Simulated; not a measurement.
Calculation: LDA/cc-pVTZ // B3LYP-D3(BJ)/def2-TZVP.

Input:
```yaml
crystal:
  periodic: [false, false, false]
  atoms:
    - { symbol: C, position_ang: [0.001667, -0.045855, 0.00244] }
    - { symbol: N, position_ang: [-0.049377, 1.35865, -0.072293] }
    - { symbol: H, position_ang: [0.93869, -0.428181, -0.430041] }
    - { symbol: H, position_ang: [-0.054146, -0.385635, 1.047743] }
    - { symbol: H, position_ang: [-0.836834, -0.498981, -0.547849] }
basis:
  gaussian: { orbitals: cc-pVTZ }
hamiltonian:
  xc: lda
magnetization:
  spin_polarized: true
  initial_magnetization: 2
```

Output:

```
WARN dft: RAYON_NUM_THREADS=2 ignored (pool sized by the plan → 2); use --threads N
Functional definition: SPW92
519 factors; their error is unknown
mean field evaluation 1: about -2545.3797 eV, gradient 3.4e1 eV
mean field evaluation 2: about -2541.2058 eV, gradient 4.3e1 eV
mean field evaluation 4: about -2550.5776 eV, gradient 1.8e0 eV
mean field evaluation 8: about -2550.5782 eV, gradient 2.0e-2 eV
mean field evaluation 16: about -2550.5782 eV, gradient 8.7e-6 eV
mean field -2550.57815406 eV, -93.7320183178 hartree, gradient 8.7e-6 eV, S^2 2.004717; 0 other end points of the search recorded, 0 dependent functions left out
reference -2550.57817660 eV, -93.7320191460 hartree; 9, 7 occupied and 93, 95 virtual orbitals, 519 factors
Total energy: -2550.57817660 eV, -93.7320191460 hartree
```
